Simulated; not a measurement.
The numbers below are computed, except where a source is named.
Neutral bromine, configuration [Ar] 3d10 4s2 4p5 (the NIST ground configuration). Code: a radial shooting solver on a logarithmic mesh with Libxc functionals. Model: scalar-relativistic Kohn-Sham, LDA (Slater exchange, Perdew-Zunger correlation), spin-polarised, spherical densities, finite nucleus; open shells are filled with parallel spins first; Fermi nuclear charge, rms radius 4.1629 fm.

Normalised radial functions P(r) = r R(r), r in bohr:

```
   r/bohr * 4p down (the largest magnitude, 0.735, reaches the edge; | marks zero)
 0.001668                             *
 0.002278                             *
 0.003112                             *
 0.004252                             *
 0.005762                             *
 0.007872                             *
  0.01076                             |*
  0.01469                             |*
  0.01991                             |*
   0.0272                             | *
  0.03716                             |   *
  0.05077                             |    *
  0.06936                             |      *
  0.09401                             |       *
   0.1284                             |      *
   0.1755                             |  *
   0.2397                         *   |
   0.3249                   *         |
   0.4438                 *           |
   0.6063                       *     |
   0.8283                             |      *
    1.123                             |                   *
    1.534                             |                          *
    2.095                             |                        *
    2.862                             |                *
    3.879                             |        *
      5.3                             |  *
     7.24                             |*
    9.891                             *
     13.4                             *
    18.31                             *
    25.02                             *
```

4p down: eigenvalue -7.681 eV, 2 radial nodes at r = 0.201, 0.703 bohr, <r> = 2.12 bohr, 90 % of the charge inside 3.30 bohr.

Cost: the calculation behind this took 0.18 s of wall time on one thread (processor not recorded).
